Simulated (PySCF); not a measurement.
Planning a core-ionisation job on `C=CCN[SiH3]`.

Method: delta-SCF UKS SCAN, pcX-2 on the ionised atom, pcseg-1 elsewhere, spin-free X2C (PySCF 2.14.0). Geometry: PBE0-D3(BJ)/def2-SVP. Work: ΔSCF core ionisation, 6 holes, density fitting. The command runs a driver script over a list of jobs; the input below is this job's line of settings and its coordinates in Å.

Command:
```bash
OMP_NUM_THREADS=1 python probes_run.py task.json out
```

Input:
```
{"job": {"kind": "xps"}, "charge": 0, "multiplicity": 1}
C     -2.674918     0.164755     0.131701
C     -1.493093     0.470363    -0.404282
C     -0.307414    -0.445547    -0.436554
N      0.855731     0.169081     0.164272
Si     2.486805    -0.062219    -0.365034
H     -2.855329    -0.813195     0.591189
H     -3.507752     0.872824     0.127555
H     -1.328291     1.460906    -0.846149
H     -0.063842    -0.673716    -1.490942
H     -0.579382    -1.414091     0.029641
H      0.694739     0.492044     1.112192
H      3.089247    -1.406573    -0.064935
H      3.330110     0.969207     0.310231
H      2.528060     0.106199    -1.850900
```

Hardware: an Arm Neoverse V2 with one thread (shared host). PySCF's memory limit was set to 1760 MB.

**Question.** How large is the largest of the mixed bases?

**Answer.** 161 functions.

**Question.** Which is nearest to the wall time?
A. 4.1 min
B. 31 s
C. 3.8 s
D. 31 min

**Answer.** B. The run took 31 s. The run took 105 SCF cycles in all, 5.2 s a hole on average.

**Question.** How much memory does it need at the peak?

**Answer.** About 0.60 GiB. Peak memory is the resident size of the whole Python process, interpreter and libraries included.

**Question.** At this speed, how long would 500 such jobs take on 32 cores, one job a core?

**Answer.** 500/32 gives 16 rounds of 31 s, about 8.3 min of wall time and 4.3 core-hours, if the jobs don't slow each other.

Other jobs ran on the host; a repeat could differ by tens of per cent or more.
